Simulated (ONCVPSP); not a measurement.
PBE ONCV dataset for antimony (Sb), scalar-relativistic all-electron reference.

Sb (Z = 51), optimised norm-conserving Vanderbilt (ONCV), made with ONCVPSP 4.0.1 (PBE, scalar-relativistic). Core [Kr] 4d10, reference 5s2 5p3. Waves: 5s: rc 1.50 bohr, ncon 4, nbas 9, qcut 5.4 1/bohr, 2 projectors, debl 1.2 Ha; 5p: rc 2.30 bohr, ncon 5, nbas 9, qcut 3.8 1/bohr, 2 projectors, debl 2.8 Ha. Local part: polynomial inside 1.50 bohr (lpopt 5, dvloc0 0 Ha). Core correction: polynomial model core, fcfact 0.45.

All-electron outer shells of the reference configuration (PBE, scalar-relativistic, ld1.x):

```tsv
shell	level (eV)	outermost node (bohr)	outermost maximum (bohr)
4p	-101.79	0.39	0.76
4d	-33.51	0.38	0.84
5s	-12.83	0.95	1.90
5p	-4.83	1.04	2.35
```

Task: Does the generator finish with these settings?

Result: No. ONCVPSP 4.0.1 stopped with "optimize: ERROR ps0norm > uunorm, code will stop": the continuity conditions at rc already need more norm inside rc than the all-electron wave has, so norm conservation cannot be met. It happened in the s channel.

Cost: the ONCVPSP run behind this lasted 0.28 s of wall time on one thread (processor not recorded).
